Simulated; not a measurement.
Reactions of CH6O3Si (`OCO[SiH2]O`).

Calculated with an electronic-structure code (gas phase, PBE0-D4/def2-TZVP geometries, no zero-point term in ΔE). CCSD(T)/CBS adds triple-zeta CCSD(T) − MP2 to the extrapolated MP2 energy (def2 sets, frozen cores). This one scheme is used for every species. Open shells (•) are unrestricted, without spin–orbit coupling. For Ga outer-core shells are correlated without core-valence functions, which leaves a few kJ/mol of doubt a bond. Scalar relativity is left out up to krypton. Each species was taken in one conformer, which may not be the lowest. Close contacts that the SMILES don't draw, and that count in the energies: O···B 1.68 Å in `BCO`.

```tsv
reaction	MP2/CBS(def2) (kJ/mol)	CCSD/CBS(def2) (kJ/mol)	HF/CBS(def2) (kJ/mol)	CCSD(T)/CBS(def2) (kJ/mol)
`OCO[SiH2]O` + `FCCl` → `O[SiH2]C(F)Cl` + `OCO`	125	125	142	122
`OCO[SiH2]O` + `[OH][AlH2]` → `[OH][AlH][SiH2]O` + `OCO`	133	125	142	124
`OCO[SiH2]O` + `[CH3][Ga]1[CH2][S]1` → `O[SiH2][Ga]1[CH2][S]1` + `COCO`	182	172	176	170
`OCO[SiH2]O` + H–F → `OCO[SiH2]F` + H₂O	-37	-40	-49	-38
`OCO[SiH2]O` + `C=C[SiH2]N` → `C=C[SiH2]N[SiH2]O` + `OCO`	32	34	43	33
`OCO[SiH2]O` → `[CH2]O`• + `[O][SiH2]O`•	485	433	287	445
`OCO[SiH2]O` + H₂ → CH₃OH + `O[SiH2]O`	-65	-69	-77	-64
`OCO[SiH2]O` + H–F → `O[SiH2]OCF` + H₂O	9	4	-8	6
`OCO[SiH2]O` + `N[SiH2][AlH2]` → `O[SiH2]N[SiH2][AlH2]` + `OCO`	33	34	40	33
`OCO[SiH2]O` + `BCO` → `BCOCO` + `O[SiH2]O`	-14	-21	-46	-16
```

Largest T1 diagnostic: 0.019, for `[O][SiH2]O`•.

Wall times of runs on species here (2 to 15 atoms): PBE0-D4/def2-TZVP relaxation (23 runs), 0.15 s to 3.9 min each on 2 to 4 threads, plus one NVIDIA H100 GPU for one of the runs; PBE0-D4/def2-TZVP vibrational analysis (15 runs), 0.15 s to 5.3 min each on 2 to 4 threads. They ran on various AMD EPYC and Arm Neoverse processors (where recorded). Some hosts and some GPUs were shared, and the program was a development build.
